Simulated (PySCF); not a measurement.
PySCF input for AlH4NO2, SMILES [NH2][Al]([OH])[OH], PBE/def2-TZVPD. The structure is a stationary point at B3LYP-D3(BJ)/def2-SVP. Other conformers were not sampled.

```python
import numpy as np
from pyscf import gto, scf, dft, lo
from pyscf.data import radii
from pyscf.prop.polarizability import rks as pol

mol = gto.M(
    atom='''
    Al   -0.00235143    0.02016453    0.00000000
    O    -1.41417538    0.97477560    0.00000000
    H    -2.32280802    0.66596283    0.00000000
    O     1.51073942    0.79990965    0.00000000
    H     1.61144800    1.75527035    0.00000000
    N    -0.00698278   -1.74657089    0.00000000
    H     0.84038472   -2.30541795    0.00000000
    H    -0.82208904   -2.34943987    0.00000000
    ''',
    basis='def2-TZVPD',
    charge=0,
    spin=0,
    symmetry=True,
    max_memory=1600,
    verbose=4,
)
mf = dft.RKS(mol, xc='pbe').density_fit(auxbasis='def2-universal-jkfit')
mf.grids.level = 3
mf.conv_tol = 1e-10
mf.max_cycle = 100
mf.kernel()
mf.analyze()

dm = mf.make_rdm1()
dma, dmb = (dm[0], dm[1]) if dm.ndim == 3 else (dm / 2, dm / 2)
S, Zs, sl = mol.intor('int1e_ovlp'), mol.atom_charges(), mol.aoslice_by_atom()[:, 2:]
def atom_sum(d, blocks=sl):
    return np.array([d[p0:p1].sum() for p0, p1 in blocks])
pop = {'Mulliken': (atom_sum(np.diag(dma @ S)), atom_sum(np.diag(dmb @ S)))}
for name, c in (('lowdin', lo.orth_ao(mol, 'lowdin', pre_orth_ao=None)), ('meta_lowdin', lo.orth_ao(mol, 'meta_lowdin'))):
    c = S @ c
    pop[name] = (atom_sum(np.diag(c.T @ dma @ c)), atom_sum(np.diag(c.T @ dmb @ c)))
orbo = mf.mo_coeff[:, mf.mo_occ > 0]
c = S @ lo.vec_lowdin(lo.iao.iao(mol, orbo), S)
ref = lo.iao.reference_mol(mol).aoslice_by_atom()[:, 2:]
pop['IAO'] = (atom_sum(np.diag(c.T @ dma @ c), ref), atom_sum(np.diag(c.T @ dmb @ c), ref))
for name, (a, b) in pop.items():
    print(name, 'charges', (Zs - a - b).round(4), 'spin', (a - b).round(4))
PS, RS = (dma + dmb) @ S, (dma - dmb) @ S
mayer = np.array([[(PS[a:b, c:d] * PS[c:d, a:b].T + RS[a:b, c:d] * RS[c:d, a:b].T).sum() for c, d in sl] for a, b in sl])
c = S @ lo.orth_ao(mol, 'lowdin', pre_orth_ao=None)
wa, wb = c.T @ dma @ c, c.T @ dmb @ c
wiberg = np.array([[2 * (wa[a:b, e:f]**2 + wb[a:b, e:f]**2).sum() for e, f in sl] for a, b in sl])
for i in range(mol.natm):
    for j in range(i):
        if max(mayer[i, j], wiberg[i, j]) > 0.1:
            print(f'bond order {mol.atom_symbol(j)}{j + 1}-{mol.atom_symbol(i)}{i + 1}: Mayer {mayer[i, j]:.3f}, Wiberg (Lowdin) {wiberg[i, j]:.3f}')
# multipoles about the centre of nuclear charge
Zn = np.array([gto.charge(mol.atom_pure_symbol(i)) for i in range(mol.natm)])
O = Zn @ mol.atom_coords() / Zn.sum()
R = mol.atom_coords() - O
with mol.with_common_orig(O):
    r, rr = mol.intor('int1e_r'), mol.intor('int1e_rr').reshape(3, 3, mol.nao, mol.nao)
dip = (Zs @ R - np.einsum('xij,ij->x', r, dma + dmb)) * 2.541746473
q2 = np.einsum('a,ax,ay->xy', Zs, R, R) - np.einsum('xyij,ij->xy', rr, dma + dmb)
quad = (1.5 * q2 - 0.5 * np.trace(q2) * np.eye(3)) * 1.3450342
print('dipole / D', dip.round(4), 'traceless quadrupole (Buckingham) / D A', quad.round(4))
# charges fitted to the electrostatic potential on shells of 1.4 to 2.0 van der Waals radii
rv = radii.VDW[Zn]
leb = dft.LebedevGrid.MakeAngularGrid(50)[:, :3]
pts = np.vstack([p for s in (1.4, 1.6, 1.8, 2.0) for i in range(mol.natm) for p in [mol.atom_coord(i) + s * rv[i] * leb]
                 for p in [p[(np.linalg.norm(p[:, None] - mol.atom_coords(), axis=2) >= s * rv - 1e-6).all(1)]]])
A = 1 / np.linalg.norm(pts[:, None] - mol.atom_coords(), axis=2)
V = A @ Zs - np.hstack([np.einsum('gij,ij->g', mol.intor('int1e_grids', grids=p), dma + dmb) for p in np.array_split(pts, 40)])
n = mol.natm
esp = np.linalg.solve(np.block([[A.T @ A, np.ones((n, 1))], [np.ones((1, n)), np.zeros((1, 1))]]), np.r_[A.T @ V, mol.charge])[:n]
print('ESP charges', esp.round(4))
p = pol.Polarizability(mf)
p.max_cycle_cphf = 60
try:
    alpha = p.polarizability()
except RuntimeError as err:
    print('polarisability failed:', err)
```

It prints:

```
PySCF version 2.14.0

[INPUT] verbose = 4
[INPUT] num. atoms = 8
[INPUT] num. electrons = 40
[INPUT] charge = 0
[INPUT] spin (= nelec alpha-beta = 2S) = 0
[INPUT] symmetry True subgroup None
[INPUT] Mole.unit = angstrom
[INPUT] Symbol           X                Y                Z      unit          X                Y                Z       unit  Magmom
[INPUT]  1 Al    -0.002351430000   0.020164530000   0.000000000000 AA   -0.004443558701   0.038105439131   0.000000000000 Bohr   0.0
[INPUT]  2 O     -1.414175380000   0.974775600000   0.000000000000 AA   -2.672404160303   1.842058916909   0.000000000000 Bohr   0.0
[INPUT]  3 H     -2.322808020000   0.665962830000   0.000000000000 AA   -4.389470997743   1.258487357840   0.000000000000 Bohr   0.0
[INPUT]  4 O      1.510739420000   0.799909650000   0.000000000000 AA    2.854883749384   1.511610162897   0.000000000000 Bohr   0.0
[INPUT]  5 H      1.611448000000   1.755270350000   0.000000000000 AA    3.045195383978   3.316980236069   0.000000000000 Bohr   0.0
[INPUT]  6 N     -0.006982780000  -1.746570890000   0.000000000000 AA   -0.013195541788  -3.300540639238   0.000000000000 Bohr   0.0
[INPUT]  7 H      0.840384720000  -2.305417950000   0.000000000000 AA    1.588096960069  -4.356608528156   0.000000000000 Bohr   0.0
[INPUT]  8 H     -0.822089040000  -2.349439870000   0.000000000000 AA   -1.553523135607  -4.439797900434   0.000000000000 Bohr   0.0

nuclear repulsion = 160.734950199448
point group symmetry = Cs
symmetry origin: [-3.30702072e-09  9.44863032e-10  0.00000000e+00]
symmetry axis x: [1.00000000e+00 5.99512604e-09 0.00000000e+00]
symmetry axis y: [-5.99512604e-09  1.00000000e+00  0.00000000e+00]
symmetry axis z: [0. 0. 1.]
num. orbitals of irrep A' = 136
num. orbitals of irrep A" = 60
number of shells = 76
number of NR pGTOs = 275
number of NR cGTOs = 196
basis = def2-TZVPD
ecp = {}


******** <class 'pyscf.df.df_jk.DFSymAdaptedRKS'> ********
method = DFSymAdaptedRKS
initial guess = minao
damping factor = 0
[...]
MO #152 (A' #108), energy= 3.83492915712835 occ= 0
MO #153 (A' #109), energy= 3.84260970995008 occ= 0
MO #154 (A" #45), energy= 3.93390269913044 occ= 0
MO #155 (A' #110), energy= 4.10010193436626 occ= 0
MO #156 (A" #46), energy= 4.16919771559376 occ= 0
MO #157 (A" #47), energy= 4.22285213124877 occ= 0
MO #158 (A' #111), energy= 4.36384406415051 occ= 0
MO #159 (A" #48), energy= 4.68601426108491 occ= 0
MO #160 (A" #49), energy= 4.74128523130716 occ= 0
MO #161 (A' #112), energy= 4.77968614326227 occ= 0
MO #162 (A' #113), energy= 4.9719091485036 occ= 0
MO #163 (A' #114), energy= 5.01891823970492 occ= 0
MO #164 (A" #50), energy= 5.02530111627685 occ= 0
MO #165 (A" #51), energy= 5.06082999635258 occ= 0
MO #166 (A' #115), energy= 5.07662135914898 occ= 0
MO #167 (A' #116), energy= 5.09732337894919 occ= 0
MO #168 (A" #52), energy= 5.11005195782919 occ= 0
MO #169 (A" #53), energy= 5.13121116864898 occ= 0
MO #170 (A' #117), energy= 5.1432449222612 occ= 0
MO #171 (A' #118), energy= 5.16007063168412 occ= 0
MO #172 (A' #119), energy= 5.27648724329803 occ= 0
MO #173 (A" #54), energy= 5.33520533396426 occ= 0
MO #174 (A" #55), energy= 5.33630226299566 occ= 0
MO #175 (A' #120), energy= 5.38093563256541 occ= 0
MO #176 (A' #121), energy= 5.39773002215041 occ= 0
MO #177 (A' #122), energy= 5.67636201597247 occ= 0
MO #178 (A' #123), energy= 6.15234468903331 occ= 0
MO #179 (A' #124), energy= 6.21603262598434 occ= 0
MO #180 (A" #56), energy= 6.32303048167861 occ= 0
MO #181 (A" #57), energy= 6.34625512556387 occ= 0
MO #182 (A' #125), energy= 6.38054199888565 occ= 0
MO #183 (A" #58), energy= 6.4287963148743 occ= 0
MO #184 (A" #59), energy= 6.46657122069659 occ= 0
MO #185 (A' #126), energy= 6.55890329503386 occ= 0
MO #186 (A' #127), energy= 6.63214388112096 occ= 0
MO #187 (A' #128), energy= 6.69916980016236 occ= 0
MO #188 (A' #129), energy= 6.98341766437822 occ= 0
MO #189 (A' #130), energy= 7.09450251615333 occ= 0
MO #190 (A' #131), energy= 8.41194057967513 occ= 0
MO #191 (A" #60), energy= 9.20088533006311 occ= 0
MO #192 (A' #132), energy= 9.6921431735649 occ= 0
MO #193 (A' #133), energy= 9.72509690727503 occ= 0
MO #194 (A' #134), energy= 31.7607319472971 occ= 0
MO #195 (A' #135), energy= 43.4539367514259 occ= 0
MO #196 (A' #136), energy= 43.50680800457 occ= 0
 ** Mulliken pop on meta-lowdin orthogonal AOs  **
 ** Mulliken pop  **
pop of  0 Al 1s           1.99996
pop of  0 Al 2s           1.99919
pop of  0 Al 3s           0.57285
pop of  0 Al 4s           0.00424
pop of  0 Al 5s           0.00040
pop of  0 Al 6s           0.00026
pop of  0 Al 2px          1.99975
pop of  0 Al 2py          1.99975
pop of  0 Al 2pz          1.99968
pop of  0 Al 3px          0.34969
pop of  0 Al 3py          0.42440
pop of  0 Al 3pz          0.42405
pop of  0 Al 4px          0.00701
pop of  0 Al 4py          0.00713
pop of  0 Al 4pz          0.00202
pop of  0 Al 5px          0.00024
pop of  0 Al 5py          0.00025
pop of  0 Al 5pz          0.00018
pop of  0 Al 6px          0.00075
pop of  0 Al 6py          0.00070
pop of  0 Al 6pz          0.00011
pop of  0 Al 3dxy         0.00453
pop of  0 Al 3dyz         0.02073
pop of  0 Al 3dz^2        0.00251
pop of  0 Al 3dxz         0.01442
pop of  0 Al 3dx2-y2      0.00711
pop of  0 Al 4dxy         0.00154
pop of  0 Al 4dyz         0.00015
pop of  0 Al 4dz^2        0.00010
pop of  0 Al 4dxz         0.00017
pop of  0 Al 4dx2-y2      0.00108
pop of  0 Al 5dxy         0.00215
pop of  0 Al 5dyz         0.00029
pop of  0 Al 5dz^2        0.00030
pop of  0 Al 5dxz         0.00027
pop of  0 Al 5dx2-y2      0.00218
pop of  0 Al 4f-3         0.00043
pop of  0 Al 4f-2         0.00041
pop of  0 Al 4f-1         0.00060
pop of  0 Al 4f+0         0.00140
pop of  0 Al 4f+1         0.00027
pop of  0 Al 4f+2         0.00031
pop of  0 Al 4f+3         0.00113
pop of  1 O 1s            1.99993
pop of  1 O 2s            1.62787
pop of  1 O 3s            0.00249
pop of  1 O 4s            0.00114
pop of  1 O 5s            0.00074
pop of  1 O 6s            0.00017
pop of  1 O 2px           1.44605
pop of  1 O 2py           1.81348
pop of  1 O 2pz           1.85584
pop of  1 O 3px           0.00272
pop of  1 O 3py           0.00485
pop of  1 O 3pz           0.00680
pop of  1 O 4px           0.00044
pop of  1 O 4py           0.00075
pop of  1 O 4pz           0.00055
pop of  1 O 5px           0.00032
pop of  1 O 5py           0.00082
pop of  1 O 5pz           0.00140
pop of  1 O 3dxy          0.00318
pop of  1 O 3dyz          0.00189
pop of  1 O 3dz^2         0.00190
pop of  1 O 3dxz          0.00012
pop of  1 O 3dx2-y2       0.00177
pop of  1 O 4dxy          0.00038
pop of  1 O 4dyz          0.00060
pop of  1 O 4dz^2         0.00041
pop of  1 O 4dxz          0.00030
pop of  1 O 4dx2-y2       0.00044
pop of  1 O 5dxy          0.00033
pop of  1 O 5dyz          0.00035
pop of  1 O 5dz^2         0.00042
pop of  1 O 5dxz          0.00044
pop of  1 O 5dx2-y2       0.00063
pop of  1 O 4f-3          0.00035
pop of  1 O 4f-2          0.00000
pop of  1 O 4f-1          0.00007
pop of  1 O 4f+0          0.00013
pop of  1 O 4f+1          0.00028
pop of  1 O 4f+2          0.00008
pop of  1 O 4f+3          0.00019
pop of  2 H 1s            0.63402
pop of  2 H 2s            0.00523
pop of  2 H 3s            0.00562
pop of  2 H 2px           0.00088
pop of  2 H 2py           0.00325
pop of  2 H 2pz           0.00382
pop of  2 H 3px           0.00023
pop of  2 H 3py           0.00077
pop of  2 H 3pz           0.00077
pop of  3 O 1s            1.99993
pop of  3 O 2s            1.62799
pop of  3 O 3s            0.00209
pop of  3 O 4s            0.00119
pop of  3 O 5s            0.00077
pop of  3 O 6s            0.00019
pop of  3 O 2px           1.78935
pop of  3 O 2py           1.46639
pop of  3 O 2pz           1.85490
pop of  3 O 3px           0.00438
pop of  3 O 3py           0.00296
pop of  3 O 3pz           0.00670
pop of  3 O 4px           0.00093
pop of  3 O 4py           0.00051
pop of  3 O 4pz           0.00058
pop of  3 O 5px           0.00066
pop of  3 O 5py           0.00038
pop of  3 O 5pz           0.00140
pop of  3 O 3dxy          0.00185
pop of  3 O 3dyz          0.00065
pop of  3 O 3dz^2         0.00197
pop of  3 O 3dxz          0.00160
pop of  3 O 3dx2-y2       0.00315
pop of  3 O 4dxy          0.00050
pop of  3 O 4dyz          0.00043
pop of  3 O 4dz^2         0.00035
pop of  3 O 4dxz          0.00050
pop of  3 O 4dx2-y2       0.00019
pop of  3 O 5dxy          0.00017
pop of  3 O 5dyz          0.00053
pop of  3 O 5dz^2         0.00029
pop of  3 O 5dxz          0.00020
pop of  3 O 5dx2-y2       0.00058
pop of  3 O 4f-3          0.00040
pop of  3 O 4f-2          0.00006
pop of  3 O 4f-1          0.00026
pop of  3 O 4f+0          0.00013
pop of  3 O 4f+1          0.00009
pop of  3 O 4f+2          0.00001
pop of  3 O 4f+3          0.00011
pop of  4 H 1s            0.63361
pop of  4 H 2s            0.00504
pop of  4 H 3s            0.00553
pop of  4 H 2px           0.00289
pop of  4 H 2py           0.00104
pop of  4 H 2pz           0.00382
pop of  4 H 3px           0.00082
pop of  4 H 3py           0.00023
pop of  4 H 3pz           0.00096
pop of  5 N 1s            1.99989
pop of  5 N 2s            1.33781
pop of  5 N 3s            0.00129
pop of  5 N 4s            0.00218
pop of  5 N 5s            0.00071
pop of  5 N 6s            0.00009
pop of  5 N 2px           1.22998
pop of  5 N 2py           1.39275
pop of  5 N 2pz           1.75088
pop of  5 N 3px           0.00120
pop of  5 N 3py           0.00132
pop of  5 N 3pz           0.01846
pop of  5 N 4px           0.00024
pop of  5 N 4py           0.00085
pop of  5 N 4pz           0.00056
pop of  5 N 3dxy          0.00062
pop of  5 N 3dyz          0.00005
pop of  5 N 3dz^2         0.00241
pop of  5 N 3dxz          0.00013
pop of  5 N 3dx2-y2       0.00035
pop of  5 N 4dxy          0.00102
pop of  5 N 4dyz          0.00016
pop of  5 N 4dz^2         0.00029
pop of  5 N 4dxz          0.00026
pop of  5 N 4dx2-y2       0.00010
pop of  5 N 5dxy          0.00076
pop of  5 N 5dyz          0.00079
pop of  5 N 5dz^2         0.00074
pop of  5 N 5dxz          0.00043
pop of  5 N 5dx2-y2       0.00049
pop of  5 N 4f-3          0.00075
pop of  5 N 4f-2          0.00000
pop of  5 N 4f-1          0.00041
pop of  5 N 4f+0          0.00043
pop of  5 N 4f+1          0.00034
pop of  5 N 4f+2          0.00001
pop of  5 N 4f+3          0.00003
pop of  6 H 1s            0.74566
pop of  6 H 2s            0.00343
pop of  6 H 3s            0.00349
pop of  6 H 2px           0.00056
pop of  6 H 2py           0.00052
pop of  6 H 2pz           0.00563
pop of  6 H 3px           0.00053
pop of  6 H 3py           0.00029
pop of  6 H 3pz           0.00310
pop of  7 H 1s            0.75089
pop of  7 H 2s            0.00355
pop of  7 H 3s            0.00349
pop of  7 H 2px           0.00044
pop of  7 H 2py           0.00053
pop of  7 H 2pz           0.00599
pop of  7 H 3px           0.00041
pop of  7 H 3py           0.00014
pop of  7 H 3pz           0.00334
 [note: PySCF takes these on meta-Lowdin orbitals]
 ** Mulliken atomic charges  **
charge of    0Al =      1.14531
charge of    1O =     -0.78063
charge of    2H =      0.34541
charge of    3O =     -0.77536
charge of    4H =      0.34607
charge of    5N =     -0.74880
charge of    6H =      0.23680
charge of    7H =      0.23121
Dipole moment(X, Y, Z, Debye): -1.24868, -0.92692,  0.00000
Mulliken charges [ 0.325  -0.451   0.2545 -0.4671  0.2746 -0.2485  0.1598  0.1526] spin [0. 0. 0. 0. 0. 0. 0. 0.]
lowdin charges [ 0.2276 -0.1311  0.0205 -0.1281  0.0263 -0.0293  0.009   0.005 ] spin [0. 0. 0. 0. 0. 0. 0. 0.]
meta_lowdin charges [ 1.1453 -0.7806  0.3454 -0.7754  0.3461 -0.7488  0.2368  0.2312] spin [0. 0. 0. 0. 0. 0. 0. 0.]
IAO charges [ 1.2686 -0.8256  0.3681 -0.8231  0.3683 -0.9043  0.2767  0.2713] spin [0. 0. 0. 0. 0. 0. 0. 0.]
bond order Al1-O2: Mayer 1.033, Wiberg (Lowdin) 1.571
bond order Al1-H3: Mayer 0.037, Wiberg (Lowdin) 0.166
bond order O2-H3: Mayer 0.943, Wiberg (Lowdin) 1.295
bond order Al1-O4: Mayer 1.146, Wiberg (Lowdin) 1.570
bond order O2-O4: Mayer -0.010, Wiberg (Lowdin) 0.194
bond order Al1-H5: Mayer 0.022, Wiberg (Lowdin) 0.169
bond order O4-H5: Mayer 0.929, Wiberg (Lowdin) 1.283
bond order Al1-N6: Mayer 1.239, Wiberg (Lowdin) 1.339
bond order O2-N6: Mayer 0.030, Wiberg (Lowdin) 0.170
bond order O4-N6: Mayer 0.021, Wiberg (Lowdin) 0.178
bond order Al1-H7: Mayer 0.006, Wiberg (Lowdin) 0.176
bond order N6-H7: Mayer 1.002, Wiberg (Lowdin) 1.130
bond order Al1-H8: Mayer -0.005, Wiberg (Lowdin) 0.174
bond order N6-H8: Mayer 1.033, Wiberg (Lowdin) 1.139
bond order H7-H8: Mayer -0.019, Wiberg (Lowdin) 0.139
dipole / D [-1.2487 -0.9269  0.    ] traceless quadrupole (Buckingham) / D A [[ 0.4737  4.3286  0.    ]
 [ 4.3286  2.8829  0.    ]
 [ 0.      0.     -3.3566]]
ESP charges [ 1.3034 -0.8846  0.4321 -0.7945  0.3999 -1.3515  0.4684  0.4269]
Isotropic polarizability 44.9575704108
Polarizability anisotropy 6.44260412167
```

The run converged.
